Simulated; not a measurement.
Relaxation of [SiHCl3]+ (intended: bonds Si1–Cl2, Si1–Cl3, Si1–Cl4, Si1–H5; every atom displaced at random, sigma 0.20 A). Method: PBE0/def2-TZVP, unrestricted.

Input:
```yaml
crystal:
  periodic: [false, false, false]
  atoms:
    - { symbol: Si, position_ang: [0.0839, 0.1052, 0.2358] }
    - { symbol: Cl, position_ang: [-1.345, -1.4319, -0.7258] }
    - { symbol: Cl, position_ang: [-0.5903, 1.6709, -0.7441] }
    - { symbol: Cl, position_ang: [1.8505, -0.4871, -0.2951] }
    - { symbol: H, position_ang: [0.0009, 0.1429, 1.5292] }
basis:
  gaussian: { orbitals: def2-TZVP }
hamiltonian:
  xc: pbe0
total_charge: 1
magnetization:
  spin_polarized: true
  initial_magnetization: 1
relax:
  f_tol: 0.004
  max_steps: 150
  escape_saddle: false
```

Output:

```
[...]
integrals: 0.09 GiB planned
1116 factors; their error is unknown
mean field: 1.07 GiB planned
mean field evaluation 1: about -45438.3948 eV, gradient 1.8e1 eV
mean field evaluation 2: about -45437.4784 eV, gradient 2.0e1 eV
mean field evaluation 4: about -45439.7990 eV, gradient 1.5e0 eV
mean field evaluation 8: about -45439.8164 eV, gradient 2.1e-1 eV
mean field evaluation 16: about -45439.9619 eV, gradient 2.2e-3 eV
mean field evaluation 32: about -45439.9619 eV, gradient 2.9e-5 eV
mean field -45439.96191629 eV, -1669.8878001112 hartree, gradient 5.2e-7 eV, S^2 0.755516; 6 other end points of the search recorded, 0 dependent functions left out
the calculation of the forces begins
reference -45439.96194136 eV, -1669.8878010325 hartree; 33, 32 occupied and 121, 122 virtual orbitals, 1116 factors
relax step   1: F+E_penalty+E_count = -45439.96191629 eV  Δ(F+E_penalty+E_count) = +0.000e0 eV  max|allowed force component| = 4.792e0 eV/Å  Δτ_max = 0.0000 Å  (150 SCF iters, accepted)
these checks for a lower state are left out or cut short: starts, cluster_reference, orbital_swaps, neighbouring_geometries, increment
integrals: 0.09 GiB planned
1116 factors; their error is unknown
mean field: 1.07 GiB planned
mean field evaluation 64: about -45440.5121 eV, gradient 9.3e-5 eV
mean field -45440.51208167 eV, -1669.9080183159 hartree, gradient 1.8e-5 eV, S^2 0.755993; 0 other end points of the search recorded, 0 dependent functions left out
the calculation of the forces begins
reference -45440.51210700 eV, -1669.9080192467 hartree; 33, 32 occupied and 121, 122 virtual orbitals, 1116 factors
relax step   2: F+E_penalty+E_count = -45440.51208167 eV  Δ(F+E_penalty+E_count) = -5.502e-1 eV  max|allowed force component| = 1.244e0 eV/Å  Δτ_max = 0.1949 Å  (69 SCF iters, accepted)
these checks for a lower state are left out or cut short: starts, cluster_reference, orbital_swaps, neighbouring_geometries, increment
integrals: 0.09 GiB planned
1116 factors; their error is unknown
mean field: 1.07 GiB planned
mean field -45440.70893951 eV, -1669.9152527081 hartree, gradient 2.1e-5 eV, S^2 0.755996; 0 other end points of the search recorded, 0 dependent functions left out
the calculation of the forces begins
reference -45440.70896481 eV, -1669.9152536379 hartree; 33, 32 occupied and 121, 122 virtual orbitals, 1116 factors
relax step   3: F+E_penalty+E_count = -45440.70893951 eV  Δ(F+E_penalty+E_count) = -1.969e-1 eV  max|allowed force component| = 9.805e-1 eV/Å  Δτ_max = 0.1862 Å  (47 SCF iters, accepted)
these checks for a lower state are left out or cut short: starts, cluster_reference, orbital_swaps, neighbouring_geometries, increment
integrals: 0.09 GiB planned
1116 factors; their error is unknown
mean field: 1.07 GiB planned
mean field -45440.76678353 eV, -1669.9173784367 hartree, gradient 1.0e-5 eV, S^2 0.755678; 0 other end points of the search recorded, 0 dependent functions left out
the calculation of the forces begins
reference -45440.76680878 eV, -1669.9173793648 hartree; 33, 32 occupied and 121, 122 virtual orbitals, 1116 factors
relax step   4: F+E_penalty+E_count = -45440.76678353 eV  Δ(F+E_penalty+E_count) = -5.784e-2 eV  max|allowed force component| = 5.420e-1 eV/Å  Δτ_max = 0.0777 Å  (42 SCF iters, accepted)
these checks for a lower state are left out or cut short: starts, cluster_reference, orbital_swaps, neighbouring_geometries, increment
integrals: 0.09 GiB planned
1116 factors; their error is unknown
mean field: 1.07 GiB planned
mean field -45440.74950107 eV, -1669.9167433180 hartree, gradient 2.8e-5 eV, S^2 0.756005; 0 other end points of the search recorded, 0 dependent functions left out
the calculation of the forces begins
reference -45440.74952604 eV, -1669.9167442356 hartree; 33, 32 occupied and 121, 122 virtual orbitals, 1116 factors
relax step   5: F+E_penalty+E_count = -45440.74950107 eV  Δ(F+E_penalty+E_count) = +1.728e-2 eV  max|allowed force component| = 1.144e0 eV/Å  Δτ_max = 0.0862 Å  (44 SCF iters, rejected (line search))
these checks for a lower state are left out or cut short: starts, cluster_reference, orbital_swaps, neighbouring_geometries, increment
integrals: 0.09 GiB planned
1116 factors; their error is unknown
mean field: 1.07 GiB planned
mean field -45440.79051098 eV, -1669.9182504045 hartree, gradient 2.2e-5 eV, S^2 0.755877; 0 other end points of the search recorded, 0 dependent functions left out
the calculation of the forces begins
reference -45440.79053613 eV, -1669.9182513287 hartree; 33, 32 occupied and 121, 122 virtual orbitals, 1116 factors
relax step   6: F+E_penalty+E_count = -45440.79051098 eV  Δ(F+E_penalty+E_count) = -2.373e-2 eV  max|allowed force component| = 5.708e-2 eV/Å  Δτ_max = 0.0411 Å  (42 SCF iters, accepted)
these checks for a lower state are left out or cut short: starts, cluster_reference, orbital_swaps, neighbouring_geometries, increment
integrals: 0.09 GiB planned
1116 factors; their error is unknown
mean field: 1.07 GiB planned
mean field evaluation 96: about -45440.6455 eV, gradient 2.6e-1 eV
mean field -45440.79083842 eV, -1669.9182624377 hartree, gradient 6.1e-5 eV, S^2 0.755868; 0 other end points of the search recorded, 0 dependent functions left out
the calculation of the forces begins
reference -45440.79086353 eV, -1669.9182633605 hartree; 33, 32 occupied and 121, 122 virtual orbitals, 1116 factors
relax step   7: F+E_penalty+E_count = -45440.79083842 eV  Δ(F+E_penalty+E_count) = -3.274e-4 eV  max|allowed force component| = 2.895e-2 eV/Å  Δτ_max = 0.0074 Å  (40 SCF iters, accepted)
these checks for a lower state are left out or cut short: starts, cluster_reference, orbital_swaps, neighbouring_geometries, increment
integrals: 0.09 GiB planned
1116 factors; their error is unknown
mean field: 1.07 GiB planned
mean field -45440.79088889 eV, -1669.9182642923 hartree, gradient 6.7e-5 eV, S^2 0.755872; 0 other end points of the search recorded, 0 dependent functions left out
the calculation of the forces begins
reference -45440.79091401 eV, -1669.9182652155 hartree; 33, 32 occupied and 121, 122 virtual orbitals, 1116 factors
relax step   8: F+E_penalty+E_count = -45440.79088889 eV  Δ(F+E_penalty+E_count) = -5.047e-5 eV  max|allowed force component| = 4.699e-3 eV/Å  Δτ_max = 0.0022 Å  (30 SCF iters, accepted)
these checks for a lower state are left out or cut short: starts, cluster_reference, orbital_swaps, neighbouring_geometries, increment
integrals: 0.09 GiB planned
1116 factors; their error is unknown
mean field: 1.07 GiB planned
mean field -45440.79089117 eV, -1669.9182643760 hartree, gradient 1.8e-5 eV, S^2 0.755872; 0 other end points of the search recorded, 0 dependent functions left out
the calculation of the forces begins
reference -45440.79091628 eV, -1669.9182652991 hartree; 33, 32 occupied and 121, 122 virtual orbitals, 1116 factors
relax step   9: F+E_penalty+E_count = -45440.79089117 eV  Δ(F+E_penalty+E_count) = -2.278e-6 eV  max|allowed force component| = 1.767e-3 eV/Å  Δτ_max = 0.0006 Å  (29 SCF iters, accepted)
integrals: 0.09 GiB planned
1116 factors; their error is unknown
mean field: 1.07 GiB planned
mean field evaluation 128: about -45440.7909 eV, gradient 2.4e-4 eV
mean field -45440.79089117 eV, -1669.9182643760 hartree, gradient 1.8e-5 eV, S^2 0.755872; 3 other end points of the search recorded, 0 dependent functions left out
the calculation of the forces begins
reference -45440.79091628 eV, -1669.9182652991 hartree; 33, 32 occupied and 121, 122 virtual orbitals, 1116 factors
Total energy: -45440.79091628 eV, -1669.9182652991 hartree
Atom 0 at     0.170886    -0.026451     0.243731 Å, force    -0.001582     0.000134    -0.000066 eV/Å
Atom 1 at    -1.340808    -1.104437    -0.722700 Å, force     0.000335     0.000630     0.000370 eV/Å
Atom 2 at    -0.742540     1.499834    -0.859520 Å, force    -0.000276    -0.000235     0.000044 eV/Å
Atom 3 at     1.994024    -0.475919    -0.340188 Å, force     0.001767    -0.000485    -0.000428 eV/Å
Atom 4 at    -0.081562     0.106973     1.678678 Å, force    -0.000243    -0.000043     0.000080 eV/Å
Dipole moment:    -0.197070     0.058420     0.250469 e Å
```

Vibrations at the relaxed geometry, end of the output:

```
integrals: 0.09 GiB planned
1116 factors; their error is unknown
mean field: 1.07 GiB planned
mean field -45440.79083747 eV, -1669.9182624026 hartree, gradient 1.7e-6 eV, S^2 0.755872; 0 other end points of the search recorded, 0 dependent functions left out
the calculation of the forces begins
reference -45440.79086228 eV, -1669.9182633145 hartree; 33, 32 occupied and 121, 122 virtual orbitals, 1116 factors
Total energy: -45440.79092220 eV, -1669.9182655166 hartree
Atom 0 at     0.170886    -0.026451     0.243731 Å, force    -0.001637     0.000157    -0.000093 eV/Å
Atom 1 at    -1.340808    -1.104437    -0.722700 Å, force     0.000372     0.000605     0.000398 eV/Å
Atom 2 at    -0.742540     1.499834    -0.859520 Å, force    -0.000233    -0.000234     0.000082 eV/Å
Atom 3 at     1.994024    -0.475919    -0.340188 Å, force     0.001759    -0.000489    -0.000446 eV/Å
Atom 4 at    -0.081562     0.106973     1.678678 Å, force    -0.000260    -0.000039     0.000060 eV/Å
Dipole moment:    -0.197069     0.058421     0.250470 e Å
Vibrations: 147.16 182.01 228.46 399.82 503.32 654.40 672.04 786.51 2350.70 cm⁻¹, zero-point energy 0.367267 eV
```

Outcome: the intended bonds are there; minimum. Another start of this set ends 6.26 kcal/mol lower at this level (bonds 1 Cl–H, 3 Cl–Si; C1). <S²> = 0.76. Bonds are judged by distance (1.2 times the sum of covalent radii, 1.32 for bridging hydrogen, 1.5 where pieces are held stiffly; atoms across a flat four-ring of two O, N, S or halogen bridges, and doubly bridged s-block atoms, are not joined).
